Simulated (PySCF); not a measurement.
PySCF input file for B(H)(Cl)2(HNMe2) (C₂H₈BCl₂N), SMILES CNC.ClBCl (of its parts, which are bonded in the computed structure), neutral, multiplicity 1, HF/pcSseg-1. Geometry optimised at PBE0-D3(BJ)/def2-SVP. The structure was generated by enumeration; whether it is a known compound was not checked.

```python
import numpy as np
from pyscf import gto, scf, dft
from pyscf.prop.nmr import rhf as nmr

mol = gto.M(
    atom='''
    B     0.73711855    0.06536014    0.07224877
    H     1.81753208   -0.46468434   -0.07591035
    Cl    0.59082042    0.85626776    1.73176312
    Cl    0.30627250    1.17991536   -1.32751003
    C    -0.17098668   -2.03312324   -1.08394092
    N    -0.35539112   -1.14331670    0.07381278
    C    -1.75326825   -0.69587055    0.21508139
    H    -0.87955938   -2.87256600   -1.04313504
    H    -0.33552698   -1.44356598   -1.99485335
    H     0.86038226   -2.40562444   -1.08830274
    H    -0.10721619   -1.65717395    0.92388602
    H    -2.42495505   -1.56263777    0.28823853
    H    -2.00770609   -0.08672286   -0.66066163
    H    -1.82585532   -0.07175875    1.11366020
    ''',
    basis='pcSseg-1',
    charge=0,
    spin=0,
    max_memory=1600,
    verbose=3,
)
mf = scf.RHF(mol)
mf.conv_tol = 1e-10
mf.max_cycle = 100
mf.kernel()
n = nmr.NMR(mf)
n.verbose = 2
n.max_cycle_cphf = 60
sigma = n.kernel()
print('atom   isotropic/ppm   span/ppm')
for i, s in enumerate(sigma):
    w = np.linalg.eigvalsh((s + s.T) / 2)
    print(f'{mol.atom_symbol(i):2s}{i + 1:3d} {w.mean():14.3f} {w[2] - w[0]:11.3f}')
```

Log of the run:

```
converged SCF energy = -1078.54090864834
atom   isotropic/ppm   span/ppm
B   1        112.167      13.066
H   2         28.220       6.414
Cl  3        949.893     221.153
Cl  4        994.829     161.976
C   5        153.972      59.904
N   6        214.186      46.571
C   7        158.513      49.444
H   8         29.597      12.694
H   9         28.752      10.356
H  10         29.033      12.423
H  11         29.611      16.648
H  12         29.850      12.673
H  13         28.769      10.287
H  14         28.234      12.049
```

The run converged.

Cost: roughly 30 core-seconds.
